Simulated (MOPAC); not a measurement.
One group Y is varied and pulled off as a radical: Y-Sn(N(CH3)2)3. Gas-phase values, no solvent. Each species was relaxed from one start; no search for lower structures was made at this level. In the def2 sets, heavy atoms carry core potentials. Strings in code marks are SMILES.

Quantity: electronic energy of homolysis of the metal–ligand bond (relaxed doublet parts, no counterpoise, zero-point or spin–orbit term), in kJ/mol. Semi-empirical values (MOPAC) are differences of heats of formation.

Fragment left after the loss: `C[N](C)[Sn]([N](C)C)[N](C)C` (neutral, multiplicity 2). Bound species: 2,2,2-trifluoroethyl: `C[N](C)[Sn]([CH2]C(F)(F)F)([N](C)C)[N](C)C` (neutral, multiplicity 1), with this geometry (Å):

```xyz
35

C      0.9080     0.1465     2.7700
N      0.0157    -0.4623     1.8171
C     -1.2282    -0.9211     2.3814
Sn     0.0296     0.2102    -0.0931
C     -0.6064     2.2501    -0.4672
C     -1.7422     2.6604     0.4151
F     -1.4078     2.6063     1.7129
F     -2.1551     3.9100     0.1714
F     -2.8099     1.8601     0.2523
N     -1.2081    -1.0842    -1.0569
C     -2.1121    -0.6571    -2.0886
C     -0.7965    -2.4600    -1.1560
N      2.0124     0.1490    -0.5561
C      2.7545    -1.0448    -0.2430
C      2.5211     0.8706    -1.6899
H      1.8356     0.4748     2.2746
H      1.1933    -0.5789     3.5565
H      0.4673     1.0270     3.2839
H     -1.8726    -1.3394     1.5929
H     -1.7986    -0.1177     2.8937
H     -1.0472    -1.7194     3.1272
H      0.2487     2.9135    -0.2775
H     -0.9093     2.3645    -1.5171
H     -2.4598     0.3712    -1.9079
H     -3.0171    -1.2956    -2.0986
H     -1.6813    -0.6993    -3.1130
H     -1.6756    -3.1338    -1.1405
H     -0.2291    -2.6917    -2.0834
H     -0.1635    -2.7399    -0.2986
H      3.8060    -0.7997     0.0052
H      2.7836    -1.7797    -1.0765
H      2.3190    -1.5489     0.6340
H      2.5150     0.2845    -2.6348
H      1.9407     1.7900    -1.8712
H      3.5697     1.1847    -1.5184
```

What electronic energy of homolysis of the metal–ligand bond (relaxed doublet parts, no counterpoise, zero-point or spin–orbit term) does AM1 // PBE0-D3(BJ)/def2-SVP (MOPAC) give?

134.2 kJ/mol.
